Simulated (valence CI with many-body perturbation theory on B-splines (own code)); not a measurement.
The numbers below are computed, except where a source is named.
## Sensitivity of CI+MBPT for Lv¹¹⁰⁺

Level of theory: valence CI with perturbative core correlation (CI+MBPT): four valence electrons over a frozen Dirac-Fock core [He], radial functions for each j: 6 s, 6 p, 5 d, 3 f, 1 g, with the one-electron correlation potential Σ1, the two-electron term Σ2, the three-electron term Σ3, Breit, model QED; selected CI, second order for the rest, scaled by the run's own slope (own B-spline code, finite nucleus).

The last digits are not significant, and no measured levels were compared; by estimate large intervals hold to a few tenths of a per cent, small ones and those within an open d or f shell to about a per cent. The start configuration was taken from a lighter ion of the sequence.

The reference run has the lowest level (2s^2 2p1/2^2) J=0 and an ionisation energy of 58244.4 eV. Its largest variational space holds 7313 state functions.

Levels are named by their leading jj configuration (3d3/2^4 stands for four electrons in 3d with j = 3/2), which in mixed levels can hold well under half, so a name can repeat and another be missing. Letters in brackets count levels of one name in rising energy.

Changed runs:
A. three-electron term on → off
B. Breit term on → off; QED terms on → off
C. Davidson tolerance 2e-05 → 0.001; shift of the energy in Σ1 (hartree) 0 → -216.6
D. correlating orbitals by l 3 3 3 2 1 → 2 2 1 1 0; natural orbitals for correlation on → off (bad on purpose)

Excitation energies of the reference run in eV, and shifts in cm⁻¹:

```
                     Level  Reference      A         B       C       D
    (2s^2 2p1/2 2p3/2) J=1      13763  +3683  +1583708    -186  -38434
    (2s^2 2p1/2 2p3/2) J=2      13769  +3969  +1847825    -186  -38276
    (2s 2p1/2^2 2p3/2) J=2      14251  +4688  +1525335     -63  -31369
    (2s 2p1/2^2 2p3/2) J=1      14429  +6224  +1352913     -63  -25649
        (2s^2 2p3/2^2) J=2      27698  +6154  +3062012    -371  -58917
        (2s^2 2p3/2^2) J=0      27827  +6569  +2755595    -371  -56134
(2s 2p1/2 2p3/2^2) J=2 [a]      28012  +6080  +2960090    -250  -60177
    (2s 2p1/2 2p3/2^2) J=3      28042  +6447  +3464145    -250  -60164
    (2s 2p1/2 2p3/2^2) J=0      28221  +6787  +2648359    -250  -52079
(2s 2p1/2 2p3/2^2) J=2 [b]      28251  +7606  +3131807    -250  -53060
(2s 2p1/2 2p3/2^2) J=1 [a]      28256  +7306  +2924722    -250  -54244
(2s 2p1/2 2p3/2^2) J=1 [b]      28258  +7353  +2935346    -250  -54405
    Ionisation energy (eV)    58244.4   +0.7    +282.9  -0.029    -7.2
```

Time and hardware: 5 timed runs behind this needed 3.8 to 4.7 s of wall time each (median 4.1 s), on one thread of Arm Neoverse V2. The hosts were shared with other jobs.
